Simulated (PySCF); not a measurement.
Point-charge models of `C#C[C@@H]1C[SiH2][C@H](F)C1(F)F` against its computed dipole.

Coordinates (GFN2-xTB, Å) and charges (e) from the PBE0/pcSseg-1 density (PySCF):

```
atom       x       y       z  Mulliken      IAO  Hirshfeld  ESP-fitted
  C1   2.651   0.786  -0.444   -0.3930  -0.2200    -0.1015     -0.3726
  C2   1.718   0.405   0.200   +0.3389  -0.0392    -0.0455     -0.0654
  C3   0.579  -0.076   0.955   -0.3040  -0.1481    -0.0320     -0.0041
  C4   0.101  -1.442   0.428   -0.4557  -0.5379    -0.1569     -0.3137
 Si5  -1.016  -1.044  -1.069   +0.6710  +0.7389    +0.3444     +0.4010
  C6  -1.151   0.830  -0.633   -0.0421  -0.1185    -0.0475     -0.1232
  F7  -0.357   1.572  -1.482   -0.3171  -0.3099    -0.1075     -0.1789
  C8  -0.601   0.890   0.789   +0.5316  +0.5614    +0.1746     +0.4485
  F9  -0.301   2.147   1.198   -0.2771  -0.2836    -0.0960     -0.2004
 F10  -1.614   0.482   1.623   -0.3032  -0.3114    -0.0906     -0.2416
 H11   3.470   1.131  -1.001   +0.0415  +0.2045    +0.0963     +0.3010
 H12   0.845  -0.123   2.018   +0.1678  +0.1803    +0.0591     +0.1265
 H13   0.962  -2.066   0.195   +0.1614  +0.1659    +0.0458     +0.1292
 H14  -0.464  -1.949   1.211   +0.1614  +0.1611    +0.0435     +0.1013
 H15  -2.332  -1.674  -0.979   -0.0661  -0.1087    -0.0677     -0.0902
 H16  -0.354  -1.148  -2.363   -0.0491  -0.0959    -0.0624     -0.0569
 H17  -2.142   1.291  -0.657   +0.1337  +0.1612    +0.0436     +0.1397
```

Task: Form Σ q r in debye for every column and set it beside the full dipole.

Result: The full density gives (0.00, -2.67, -0.55) D, 2.72 D in size; dipole vectors point from the negative to the positive end.

| scheme | μx | μy | μz | size (D) | share of the full size (%) | angle to the full dipole (°) |
| --- | --- | --- | --- | --- | --- | --- |
| Mulliken | -3.35 | -6.13 | -1.21 | 7.09 | 260 | 28 |
| IAO | -0.74 | -4.64 | -1.57 | 4.96 | 182 | 11 |
| Hirshfeld | -0.35 | -1.77 | -0.46 | 1.86 | 68 | 11 |
| ESP-fitted | 0.02 | -2.69 | -0.56 | 2.75 | 101 | 0 |

Task: Which set comes closest?

Result: Length of the difference vector: ESP-fitted 0.03 D, Hirshfeld 0.97 D, IAO 2.34 D, Mulliken 4.86 D. Closest: ESP-fitted. The schemes that divide the density aren't constrained to reproduce the dipole.

Task: What is left for the Hirshfeld atoms' own dipoles?

Result: The shares of the density sum to the whole, so what Σ q r misses lies in dipoles about the nuclei. The atomic dipoles sum to (0.00, -2.67, -0.55) − (-0.35, -1.77, -0.46) = (0.35, -0.90, -0.09) D, 0.97 D in size.

Task: With the origin at the mean of the coordinates, (0.000, 0.001, -0.001) Å, which are the largest single terms, by size, of the ESP-fitted dipole along the direction of the full one?

Result: Si5 +2.38, F9 +2.26, C8 -2.22, C4 -2.00, H11 -1.31 D; all 17 atoms together +2.75 D. The single terms depend on the origin, their sum doesn't.

Task: Give the size of the full dipole in other units.

Result: 2.72 D = 1.071 au = 0.567 e·Å = 9.08 × 10⁻³⁰ C·m.

Isolated species at its GFN2-xTB geometry (one conformer only).

These values come from a run that also computed NMR shieldings. Hardware: one thread of an Arm Neoverse V1, on a shared host. Cost: 45 s of wall time, 0.94 GiB resident at most.
